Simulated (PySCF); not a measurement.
Isomers of C3H5BO2, mass 84.038 u with the commonest isotopes. Method: PySCF 2.14.0, PBE0-D3(BJ)/def2-SVP geometry optimisation, gas phase. One conformer each, none proved a minimum here; rigid rotors.

Question: Order these by rotational constant A, largest first.
A. `[CH:1]#[C:2][B:3]([OH:4])[O:5][CH3:6]` with C2–B3–O4–H 180°, C2–B3–O5–C6 0°
B. `[CH:1]#[C:2][CH2:3][B:4]([OH:5])[OH:6]` with C2–C3–B4–O5 -5°, C3–B4–O5–H 1°, C3–B4–O6–H 179°
C. `C1C=[O+][BH2-]OC=1`
D. `[CH3:1][C:2]#[C:3][B:4]([OH:5])[OH:6]` with C3–B4–O5–H 0°, C3–B4–O6–H 180°
E. `[OH:1][B:2]([OH:3])[CH:4]1[CH:5]=[CH:6]1` with H–O1–B2–O3 180°, O1–B2–O3–H 0°, O1–B2–C4–C5 -29°

Answer: D (9742 MHz), B (8593 MHz), E (7626 MHz), C (5563 MHz), A (4366 MHz).

Question: Order these by rotational constant B, smallest first.
A. `[OH:1][B:2]([OH:3])[CH:4]1[CH:5]=[CH:6]1` with H–O1–B2–O3 180°, O1–B2–O3–H 0°, O1–B2–C4–C5 -29°
B. `[BH2-]1OC=CC=[O+]1`
C. `[CH:1]#[C:2][CH2:3][B:4]([OH:5])[OH:6]` with C2–C3–B4–O5 -5°, C3–B4–O5–H 1°, C3–B4–O6–H 179°
D. `[CH:1]#[C:2][B:3]([OH:4])[O:5][CH3:6]` with C2–B3–O4–H 180°, C2–B3–O5–C6 0°
E. `[CH3:1][C:2]#[C:3][B:4]([OH:5])[OH:6]` with C3–B4–O5–H 0°, C3–B4–O6–H 180°

Answer: E (1604 MHz), C (2210 MHz), A (2602 MHz), D (3237 MHz), B (5332 MHz).

Question: Order these by dipole moment, smallest first.
A. `[CH:1]#[C:2][B:3]([OH:4])[O:5][CH3:6]` with C2–B3–O4–H 180°, C2–B3–O5–C6 0°
B. `[CH:1]#[C:2][CH2:3][B:4]([OH:5])[OH:6]` with C2–C3–B4–O5 -5°, C3–B4–O5–H 1°, C3–B4–O6–H 179°
C. `[CH3:1][C:2]#[C:3][B:4]([OH:5])[OH:6]` with C3–B4–O5–H 0°, C3–B4–O6–H 180°
D. `[BH2-]1OC=CC=[O+]1`

Answer: B (0.64 D), A (1.79 D), C (1.93 D), D (4.51 D).

| SMILES | point group | Ia (u·Å²) | Ib (u·Å²) | Ic (u·Å²) | κ | μa (D) | μb (D) | μc (D) |
| --- | --- | --- | --- | --- | --- | --- | --- | --- |
| [BH2-]1OC=CC=[O+]1 | near C2v | 90.85 | 94.77 | 181.29 | 0.83 | 0.01 | 4.51 | 0.05 |
| CC#CB(O)O | near Cs | 51.88 | 315.04 | 363.73 | -0.95 | 1.19 | 1.51 | 0.01 |
| C#CCB(O)O | near Cs | 58.81 | 228.72 | 284.14 | -0.87 | 0.16 | 0.61 | 0.07 |
| C#CB(O)OC | – | 115.76 | 156.13 | 268.68 | 0.09 | 1.03 | 1.47 | 0.01 |
| OB(O)C1C=C1 | Cs | 66.27 | 194.22 | 230.22 | -0.85 | 1.35 | 1.27 | 0.00 |

Timing: 5 timed runs behind this (PBE0-D3(BJ)/def2-SVP geometry optimisation; inputs of 11 atoms) needed 15 to 39 s of wall time each (median 22 s), on one thread (processor not recorded).
